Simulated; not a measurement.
Bh4+, 103 electrons, occupied as [Rn] 5f14 6d3.

All-electron calculation, non-relativistic Kohn-Sham, PBE, spin-polarised, spherical densities, point nucleus; open shells are filled with parallel spins first (spin-orbit coupling, left out, can overturn this in heavy ions); relativity is left out, which matters for an element this heavy. Program: a radial shooting solver on a logarithmic mesh with Libxc functionals.

Energy parts (Ry):
total: -73472.4267
kinetic: 73459.9789
electron-nucleus: -173968.2048
Hartree: 28149.5587
exchange-correlation: -1113.7595

Orbitals (lengths in bohr, moments of r in powers of bohr; r(max) is where P^2 peaks):
[
 {"orbital": "1s up", "occ.": "1", "eigenvalue (Ry)": "-10106.86", "r(max)": "0.009379", "<r^2>": "0.0002662"},
 {"orbital": "1s down", "occ.": "1", "eigenvalue (Ry)": "-10106.86", "r(max)": "0.009379", "<r^2>": "0.0002662"},
 {"orbital": "2s up", "occ.": "1", "eigenvalue (Ry)": "-1810.015", "r(max)": "0.05054", "<r^2>": "0.004041"},
 {"orbital": "2s down", "occ.": "1", "eigenvalue (Ry)": "-1810.006", "r(max)": "0.05054", "<r^2>": "0.004041"},
 {"orbital": "2p up", "occ.": "3", "eigenvalue (Ry)": "-1760.142", "r(max)": "0.03904", "<r^2>": "0.002955"},
 {"orbital": "2p down", "occ.": "3", "eigenvalue (Ry)": "-1760.135", "r(max)": "0.03904", "<r^2>": "0.002955"},
 {"orbital": "3s up", "occ.": "1", "eigenvalue (Ry)": "-481.7059", "r(max)": "0.1353", "<r^2>": "0.02380"},
 {"orbital": "3s down", "occ.": "1", "eigenvalue (Ry)": "-481.7028", "r(max)": "0.1353", "<r^2>": "0.02380"},
 {"orbital": "3p up", "occ.": "3", "eigenvalue (Ry)": "-456.4698", "r(max)": "0.1264", "<r^2>": "0.02155"},
 {"orbital": "3p down", "occ.": "3", "eigenvalue (Ry)": "-456.4670", "r(max)": "0.1264", "<r^2>": "0.02155"},
 {"orbital": "3d up", "occ.": "5", "eigenvalue (Ry)": "-409.2979", "r(max)": "0.09787", "<r^2>": "0.01607"},
 {"orbital": "3d down", "occ.": "5", "eigenvalue (Ry)": "-409.2927", "r(max)": "0.09787", "<r^2>": "0.01607"},
 {"orbital": "4s up", "occ.": "1", "eigenvalue (Ry)": "-133.8938", "r(max)": "0.2894", "<r^2>": "0.1014"},
 {"orbital": "4s down", "occ.": "1", "eigenvalue (Ry)": "-133.8890", "r(max)": "0.2894", "<r^2>": "0.1014"},
 {"orbital": "4p up", "occ.": "3", "eigenvalue (Ry)": "-121.6168", "r(max)": "0.2850", "<r^2>": "0.1003"},
 {"orbital": "4p down", "occ.": "3", "eigenvalue (Ry)": "-121.6115", "r(max)": "0.2850", "<r^2>": "0.1003"},
 {"orbital": "4d up", "occ.": "5", "eigenvalue (Ry)": "-98.56120", "r(max)": "0.2709", "<r^2>": "0.09596"},
 {"orbital": "4d down", "occ.": "5", "eigenvalue (Ry)": "-98.55459", "r(max)": "0.2709", "<r^2>": "0.09595"},
 {"orbital": "4f up", "occ.": "7", "eigenvalue (Ry)": "-66.13801", "r(max)": "0.2234", "<r^2>": "0.08307"},
 {"orbital": "4f down", "occ.": "7", "eigenvalue (Ry)": "-66.13176", "r(max)": "0.2234", "<r^2>": "0.08306"},
 {"orbital": "5s up", "occ.": "1", "eigenvalue (Ry)": "-33.19395", "r(max)": "0.5723", "<r^2>": "0.3956"},
 {"orbital": "5s down", "occ.": "1", "eigenvalue (Ry)": "-33.18215", "r(max)": "0.5723", "<r^2>": "0.3956"},
 {"orbital": "5p up", "occ.": "3", "eigenvalue (Ry)": "-27.96608", "r(max)": "0.5827", "<r^2>": "0.4198"},
 {"orbital": "5p down", "occ.": "3", "eigenvalue (Ry)": "-27.95448", "r(max)": "0.5828", "<r^2>": "0.4197"},
 {"orbital": "5d up", "occ.": "5", "eigenvalue (Ry)": "-18.54148", "r(max)": "0.6061", "<r^2>": "0.4841"},
 {"orbital": "5d down", "occ.": "5", "eigenvalue (Ry)": "-18.52880", "r(max)": "0.6062", "<r^2>": "0.4836"},
 {"orbital": "5f up", "occ.": "7", "eigenvalue (Ry)": "-6.81454", "r(max)": "0.6640", "<r^2>": "0.7243"},
 {"orbital": "5f down", "occ.": "7", "eigenvalue (Ry)": "-6.78768", "r(max)": "0.6638", "<r^2>": "0.7167"},
 {"orbital": "6s up", "occ.": "1", "eigenvalue (Ry)": "-7.37429", "r(max)": "1.190", "<r^2>": "1.847"},
 {"orbital": "6s down", "occ.": "1", "eigenvalue (Ry)": "-7.24991", "r(max)": "1.184", "<r^2>": "1.825"},
 {"orbital": "6p up", "occ.": "3", "eigenvalue (Ry)": "-5.76914", "r(max)": "1.276", "<r^2>": "2.205"},
 {"orbital": "6p down", "occ.": "3", "eigenvalue (Ry)": "-5.62582", "r(max)": "1.268", "<r^2>": "2.182"},
 {"orbital": "6d up", "occ.": "3", "eigenvalue (Ry)": "-3.30222", "r(max)": "1.545", "<r^2>": "3.553"},
 {"orbital": "6d down", "occ.": "0", "eigenvalue (Ry)": "-3.13575", "r(max)": "1.535", "<r^2>": "3.578"}
]

The highest occupied level is 6d up at -44.929 eV. Spin moment in Bohr magnetons: 3. The electron density at the nucleus is 8.887e+05 e/bohr^3. Virial ratio -V/T = 2.00017. For comparison, the ionisation energy in NIST's Atomic Spectra Database is 49.0 eV (semi-empirical). In exact Kohn-Sham theory the highest level is minus the ionisation energy, but local and semilocal functionals leave it too shallow, through self-interaction and a potential that decays too fast; potentials with the right tail come closer.

Run time: the run behind this took 0.27 s (wall time) on one thread (processor not recorded).
